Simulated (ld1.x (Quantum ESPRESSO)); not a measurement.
# Building the RRKJ potential for Se (Z = 34) (BP86, scalar-relativistic).

* Element: selenium (Se)
* Generator: ld1.x (Quantum ESPRESSO) 7.5
* Type: norm-conserving RRKJ (Kleinman–Bylander form)
* Functional: BP86
* Relativity: scalar-relativistic
* Frozen core: [Ar] 3d10
* Valence charge: 6
* Reference configuration: 4s1.75 4p4.25
* Partial waves: 4s (bound): rc 1.10 bohr; 4p (bound): rc 1.90 bohr; 4d channel at 0.25 Ry: rc 1.85 bohr
* Local potential: the d channel
* Core correction: Bessel-smoothed model core inside 0.95 bohr
* rho0: 0.02

Problem. Does the generator finish with these settings?

Solution. No. ld1.x (Quantum ESPRESSO) 7.5 stopped with "compute_chi: n is too large": the Bessel-function wave could not be built (negative determinant in compute_phi), and the routine for χ then failed on it.

Run time: the calculation behind this lasted 0.56 s of wall time on one thread (processor not recorded).
